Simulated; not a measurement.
Species: Bk20+. Configuration: [Xe] 4f14 5d9 (the NIST ground configuration).

Method: Dirac Kohn-Sham, OLYP, spin-unpolarised, spherical densities, finite nucleus; open shells are shared between the two j in proportion to 2j + 1; Fermi nuclear charge, rms radius 5.82 fm (estimated from 0.836 A^(1/3) + 0.57 fm); computed with a radial shooting solver on a logarithmic mesh with Libxc functionals.

Energy parts (eV):
part                       energy
total                  -872951.82
kinetic                1101379.19
electron-nucleus      -2248708.16
Hartree                 288571.76
exchange-correlation    -14194.61

Orbitals (lengths in bohr, moments of r in powers of bohr; <r^-3> diverges for s and p1/2; r(max) is where P^2 peaks):
\begin{tabular}{lrrrrrr}
orbital & occ. & eigenvalue (eV) & r(max) & <r^4> & <r^2> & <r^-3> \\ \hline
1s1/2 & 2 & -132127.2 & 0.007363 & 1.474e-07 & 0.0002250 & - \\
2s1/2 & 2 & -25551.94 & 0.04472 & 0.00001943 & 0.003282 & - \\
2p1/2 & 2 & -24732.88 & 0.03138 & 0.00001089 & 0.002229 & - \\
2p3/2 & 4 & -19738.17 & 0.04098 & 0.00002259 & 0.003387 & 42900 \\
3s1/2 & 2 & -6886.299 & 0.1266 & 0.0006885 & 0.02126 & - \\
3p1/2 & 2 & -6505.441 & 0.1167 & 0.0005764 & 0.01896 & - \\
3p3/2 & 4 & -5337.731 & 0.1356 & 0.0009785 & 0.02500 & 10900 \\
3d3/2 & 4 & -4734.220 & 0.1038 & 0.0006098 & 0.01862 & 1952 \\
3d5/2 & 6 & -4504.483 & 0.1087 & 0.0007071 & 0.02021 & 1454 \\
4s1/2 & 2 & -2123.798 & 0.2806 & 0.01349 & 0.09712 & - \\
4p1/2 & 2 & -1947.897 & 0.2758 & 0.01349 & 0.09602 & - \\
4p3/2 & 4 & -1633.410 & 0.3118 & 0.02159 & 0.1220 & 2983 \\
4d3/2 & 4 & -1353.809 & 0.2985 & 0.02177 & 0.1193 & 508.6 \\
4d5/2 & 6 & -1296.813 & 0.3086 & 0.02467 & 0.1272 & 368.0 \\
4f5/2 & 6 & -928.8868 & 0.2583 & 0.02334 & 0.1161 & 94.49 \\
4f7/2 & 8 & -913.2353 & 0.2627 & 0.02475 & 0.1198 & 87.82 \\
5s1/2 & 2 & -798.1697 & 0.5701 & 0.2067 & 0.3875 & - \\
5p1/2 & 2 & -725.2060 & 0.5816 & 0.2337 & 0.4098 & - \\
5p3/2 & 4 & -639.8999 & 0.6491 & 0.3527 & 0.5051 & 821.7 \\
5d3/2 & 3.6 & -528.9632 & 0.6813 & 0.4690 & 0.5754 & 127.8 \\
5d5/2 & 5.4 & -514.7650 & 0.7006 & 0.5195 & 0.6062 & 92.72 \\
\end{tabular}

The highest occupied level is 5d5/2 at -514.76 eV. The density falls to 0.001 e/bohr^3 at r = 1.75 bohr. The electron density at the nucleus is 9.455e+06 e/bohr^3. For comparison, the ionisation energy in NIST's Atomic Spectra Database is 526 eV (theoretical). In exact Kohn-Sham theory the highest level is minus the ionisation energy, but local and semilocal functionals leave it too shallow, through self-interaction and a potential that decays too fast; potentials with the right tail come closer.

Run on one thread of a shared host, so times are rough (Arm Neoverse V2): 0.14 s of CPU time, 0.14 s wall, 14 iterations on 2189 mesh points.

Beside tabulated values, note that spin-unpolarised runs miss the spin-polarisation part of the exchange energy of open shells.
